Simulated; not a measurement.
A set of 12 reactions (ligand exchange), with CCSD(T)/CBS values in kJ/mol:

```tsv
reaction	ΔE
`[SiH3]C(Cl)I` + `O=CO` → `O=CO[SiH3]` + `ClCI`	-80.6
`NB(S)Br` + NH₃ → `NB(N)Br` + H₂S	-29.9
`[SiH3][S][GaH][SiH3]` + `[NH2][Sc]([OH])[OH]` → `[NH2][Sc]([OH])[O][SiH3]` + `[SiH3][GaH][SH]`	-53.2
`S[SiH2]BCl` + H–F → `FB[SiH2]S` + HCl	-32.9
`FC([SiH3])SS` + `O=C[TeH]` → `O=C[Te][SiH3]` + `FCSS`	-78.4
`BCC(F)Br` + `O[SiH](S)Cl` → `BO[SiH](S)Cl` + `CC(F)Br`	-130.0
`F[Si]1([GeH3])CO1` + H–F → `F[Si]1(F)CO1` + GeH₄	-118.6
`[AlH2][S][SnH3]` + `NCF` → `FC[NH][SnH3]` + `[AlH2][SH]`	76.5
`N#[C][Sn]([F])([F])[F]` + H₂Se → `[F][Sn]([F])([F])[SeH]` + `C#N`	-92.1
`C[Si](N)(F)Cl` + CH₃OH → `CO[Si](N)(F)Cl` + CH₄	-112.2
`C[SiH]([AlH2])N[SiH3]` + NH₃ → `C[SiH](N)[AlH2]` + `N[SiH3]`	34.2
`[CH3][SnH]([OH])[AlH2]` + `C=N` → `C=[N][SnH]([CH3])[OH]` + `[AlH3]`	34.3
```

Computed with an electronic-structure code on PBE0-D4/def2-TZVP structures; ΔE is electronic, products minus reactants. CCSD(T)/CBS is the MP2 limit (def2-TZVPP, def2-QZVPP) plus CCSD(T) − MP2 in def2-TZVPP, frozen cores. This one scheme is used for every species. Functionals use def2-TZVPP. def2 core potentials past Kr. For Br, Ga, Ge, I, Sc, Se, Sn, Te outer-core shells are correlated without core-valence functions, which leaves a few kJ/mol of doubt a bond. Scalar relativity is left out up to krypton. Each species was taken in one conformer, which may not be the lowest. Close contacts that the SMILES don't draw, and that count in the energies: H···Al 2.00 Å in `C[SiH]([AlH2])N[SiH3]`.

Question: Give the mean, mean absolute and largest difference (level minus CCSD(T)/CBS, kJ/mol) for: PBE0-D4, ωB97X-V, ωB97M-V, r2SCAN, PBE0, HF/def2-TZVPP, MP2/def2-TZVPP, SCS-MP2/def2-TZVPP, CCSD/def2-TZVPP, CCSD(T)/def2-TZVPP, SCS-MP2/def2-QZVPP, HF/CBS(def2), MP2/CBS(def2), CCSD/CBS(def2). (An estimate is asked.)

Answer: Computed: 
```csv
level,mean,mean absolute,largest
PBE0-D4,4.4,5.5,11.4
ωB97X-V,-1.6,3.4,-9.4
ωB97M-V,-1.1,2.9,-8.0
r2SCAN,-0.9,2.3,-6.8
PBE0,2.8,5.3,13.8
HF/def2-TZVPP,-14.1,15.9,-36.5
MP2/def2-TZVPP,-0.6,2.7,-6.7
SCS-MP2/def2-TZVPP,-3.5,5.5,-11.9
CCSD/def2-TZVPP,-2.7,5.4,11.8
CCSD(T)/def2-TZVPP,-0.8,3.5,12.2
SCS-MP2/def2-QZVPP,-3.4,4.2,-10.7
HF/CBS(def2),-15.2,17.0,-39.3
MP2/CBS(def2),0.2,3.4,7.0
CCSD/CBS(def2),-1.9,2.3,-4.5
```

The largest T1 diagnostic in the set is 0.016, for `O=C[TeH]` (customary mark 0.02).

CCSD(T)/CBS is a level of theory with its own doubt, and the functionals carry their triple-zeta basis error, so these figures describe this set and don't rank the functionals.

Wall-clock times of runs on species here (2 to 15 atoms): PBE0-D4/def2-TZVPP single point (46 runs), 0.15 to 6 s each on 2 to 4 threads, plus one NVIDIA H100 GPU for 2 of the runs; wB97M-V/def2-TZVPP single point (46 runs), 0.55 to 19 s each on 2 to 4 threads, plus one NVIDIA H100 GPU for 2 of the runs; CCSD(T)/def2-QZVPP single point (17 runs), 0.75 s to 8 min each on 2 to 4 threads, plus one NVIDIA H100 GPU for 3 of the runs; PBE0-D4/def2-TZVP vibrational analysis (35 runs), 1.2 s to 3.9 min each on 2 to 4 threads, plus one NVIDIA H100 GPU for one of the runs. They ran on various AMD EPYC, Arm Neoverse and Intel Xeon processors (where recorded). Some hosts and some GPUs were shared, so the times are rough. The program was a development build.
